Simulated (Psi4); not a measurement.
Someone meant to run Psi4 1.11 with B3LYP/def2-SV(P) on H6AgN2, charge +1, singlet, geometry from GFN2-xTB (such geometries of metal compounds can be far from the true shape) (core potentials on Ag).

Psi4 was given this input:
```
memory 2 GB

molecule mol {
1 1
Ag   -0.00000000   -0.00000000    0.00000000
N    -1.24067725   -0.67082294    1.77286030
H    -1.65718678    0.11188149    2.27566513
H    -0.69325101   -1.19150804    2.45706103
H    -2.01203145   -1.27912100    1.50100505
N     1.24067725    0.67082294   -1.77286030
H     0.99615131    1.60911881   -2.08706888
H     1.22375088    0.57921043   -1.89408870
H     2.23848315    0.68955590   -1.56561269
}

set basis def2-sv(p)
set reference rks

energy('b3lyp')
print_variables()
```

Output, abridged:

```
   => Loading Basis Set <=

    Name: DEF2-SV(P)
    Role: ORBITAL
    Keyword: BASIS

    !!!  WARNING: ECP capability is in beta. Please check occupations closely.  !!!

         ---------------------------------------------------------
                                   SCF
               by Justin Turney, Rob Parrish, Andy Simmonett
                          and Daniel G. A. Smith
                              RKS Reference
         ---------------------------------------------------------

  ==> Geometry <==

    Molecular point group: c1
    Full point group: C1

    Geometry (in Angstrom), charge = 1, multiplicity = 1:

       Center              X                  Y                   Z               Mass
    ------------   -----------------  -----------------  -----------------  -----------------
         AG          -0.000685782406    -0.003711737921    -0.004911643889   106.905091600000
         N           -1.241363032406    -0.674534677921     1.767948656111    14.003074004430
         H           -1.657872562406     0.108169752079     2.270753486111     1.007825032230
         H           -0.693936792406    -1.195219777921     2.452149386111     1.007825032230
         H           -2.012717232406    -1.282832737921     1.496093406111     1.007825032230
         N            1.239991467594     0.667111202079    -1.777771943889    14.003074004430
         H            0.995465527594     1.605407072079    -2.091980523889     1.007825032230
         H            1.223065097594     0.575498692079    -1.899000343889     1.007825032230
         H            2.237797367594     0.685844162079    -1.570524333889     1.007825032230

  Running in c1 symmetry.

  Rotational constants: A =      3.78077  B =      0.09038  C =      0.08995 [cm^-1]
  Rotational constants: A = 113344.60881  B =   2709.66056  C =   2696.58087 [MHz]
  Nuclear repulsion =  140.099133561321992

  Charge       = 1
  Multiplicity = 1
  Electrons    = 38
  Nalpha       = 19
  Nbeta        = 19

  ==> Algorithm <==

  SCF Algorithm Type is DF.
  DIIS enabled.
  MOM disabled.
  Fractional occupation disabled.
  Guess Type is SAD.
  Energy threshold   = 1.00e-06
  Density threshold  = 1.00e-06
  Integral threshold = 1.00e-12

  ==> Primary Basis <==

  Basis Set: DEF2-SV(P)
    Blend: DEF2-SV(P)
    Number of shells: 34
    Number of basis functions: 64
    Number of Cartesian functions: 68
    Spherical Harmonics?: true
    Max angular momentum: 2

  Core potential: DEF2-SV(P)
[...]
   @DF-RKS iter   4:  -247.34206579819480   -1.08121e-02   4.61659e-03 ADIIS/DIIS
   @DF-RKS iter   5:  -247.37948009169170   -3.74143e-02   2.76889e-04 ADIIS/DIIS
   @DF-RKS iter   6:  -247.37960095556676   -1.20864e-04   1.65236e-04 ADIIS/DIIS
   @DF-RKS iter   7:  -247.37964891415061   -4.79586e-05   2.86972e-05 DIIS
   @DF-RKS iter   8:  -247.37965055058305   -1.63643e-06   3.86404e-06 DIIS
   @DF-RKS iter   9:  -247.37965057905214   -2.84691e-08   4.51072e-07 DIIS
  Energy and wave function converged.

  ==> Post-Iterations <==

   Electrons on quadrature grid:
      Ntotal   =   37.9999963669 ; deviation = -3.633e-06

    Orbital Energies [Eh]
    ---------------------

    Doubly Occupied:

[...]
      19A     -0.461064

    Virtual:

[...]
    Final Occupation by Irrep:
              A
    DOCC [    19 ]
    NA   [    19 ]
    NB   [    19 ]

  @DF-RKS Final Energy:  -247.37965057905214

   => Energetics <=

    Nuclear Repulsion Energy =            140.0991335613219917
    One-Electron Energy =                -655.8394278207325669
    Two-Electron Energy =                 293.2177342669718314
    DFT Exchange-Correlation Energy =     -24.8570905866133991
    Empirical Dispersion Energy =           0.0000000000000000
    VV10 Nonlocal Energy =                  0.0000000000000000
    Total Energy =                       -247.3796505790521394

Computation Completed

Properties will be evaluated at   0.000000,   0.000000,   0.000000 [a0]

Properties computed using the SCF density matrix

 Multipole Moments:

 ------------------------------------------------------------------------------------
     Multipole            Electronic (a.u.)      Nuclear  (a.u.)        Total (a.u.)
 ------------------------------------------------------------------------------------

 L = 1.  Multiply by 2.5417464519 to convert [e a0] to [Debye]
 Dipole X            :         -0.0873004            0.1307135            0.0434131
 Dipole Y            :         -0.3577571            0.7074753            0.3497182
 Dipole Z            :         -0.4230452            0.9361832            0.5131380
 Magnitude           :                                                    0.6224935

 ------------------------------------------------------------------------------------

  Variable Map:
  ----------------------------------------------------------------------------
[...]
  Array Variable Map:
  ----------------------------------------------------------------------------
[...]
[...]
```

Question: What went wrong, and how is it mended?

Answer: Atom 8 was placed far too close to atom 6. The run ends without an error, but with the wrong result: -247.37965 Eh against -259.85404 Eh for the correct input (12.47 Eh). Signs: nuclear repulsion 140.10 Eh in place of 118.33 Eh. Mend: move it back to a bonding distance.
```diff
 1 1
-Ag   -0.00000000   -0.00000000    0.00000000
-N    -1.24067725   -0.67082294    1.77286030
-H    -1.65718678    0.11188149    2.27566513
-H    -0.69325101   -1.19150804    2.45706103
-H    -2.01203145   -1.27912100    1.50100505
-N     1.24067725    0.67082294   -1.77286030
-H     0.99615131    1.60911881   -2.08706888
-H     1.22375088    0.57921043   -1.89408870
-H     2.23848315    0.68955590   -1.56561269
+  Ag   -0.000000   -0.000000    0.000000
+  N    -1.240677   -0.670823    1.772860
+  H    -1.657187    0.111881    2.275665
+  H    -0.693251   -1.191508    2.457061
+  H    -2.012031   -1.279121    1.501005
+  N     1.240677    0.670823   -1.772860
+  H     0.996151    1.609119   -2.087069
+  H     1.127835    0.060073   -2.581050
+  H     2.238483    0.689556   -1.565613
 }
```
